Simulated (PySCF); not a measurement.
HO3W, doublet, at a GFN2-xTB geometry (such geometries of metal compounds can be far from the true shape) (the multiplicity is a formal guess) (core potentials on W); PBE0/def2-SVP (PySCF).

This input is right and runs as meant.

The PySCF input:
```python
from pyscf import gto, scf, dft

mol = gto.M(
    atom='''
W     0.014561   -0.017142    0.012853
O     1.583558   -0.431956   -0.475748
O    -0.526984   -0.811941    1.408410
O    -0.998428    1.175441   -0.881335
H    -1.542666    1.816169   -1.361747
''',
    basis='def2-svp',
    ecp={'W': 'def2-svp'},
    charge=0,
    spin=1,
    verbose=4,
)

mf = dft.UKS(mol)
mf.xc = 'pbe0'
mf.kernel()
```

It converges to -293.02887 Eh.

Edit:
```diff
     atom='''
-W     0.014561   -0.017142    0.012853
-O     1.583558   -0.431956   -0.475748
-O    -0.526984   -0.811941    1.408410
-O    -0.998428    1.175441   -0.881335
-H    -1.542666    1.816169   -1.361747
+W     0.01456069   -0.01714219    0.01285306
+O     1.58355816   -0.43195623   -0.47574771
+O    -0.14790266   -0.25558173    0.43152017
+O    -0.99842751    1.17544104   -0.88133481
+H    -1.54266621    1.81616908   -1.36174677
 ''',
```

What happens when this is run?

Atom 3 was placed far too close to atom 1. The run ends without an error, but with the wrong result: -260.78576 Eh against -293.02887 Eh for the correct input (32.24 Eh). Signs: nuclear repulsion 238.18 Eh in place of 145.95 Eh.

Edit:
```diff
 mf.xc = 'pbe0'
+mf.max_cycle = 3
 mf.kernel()
```

Predict the outcome of the edited job.

max_cycle is too small for the SCF. The run doesn't converge: `SCF not converged.`.

Edit:
```diff
 mf.xc = 'pbe0'
-mf.kernel()
+mf.kernel
+print('E =', mf.e_tot)
```

Predict the outcome of the edited job.

mf.kernel was named but not called. No SCF is run; the script ends without an error and prints an energy of 0.

Edit:
```diff
     ecp={'W': 'def2-svp'},
-    charge=0,
+    charge=1,
     spin=1,
```

What happens when this is run?

The charge was typed as 1. The program stops before any SCF cycle: `RuntimeError: Electron number 38 and spin 1 are not consistent`.
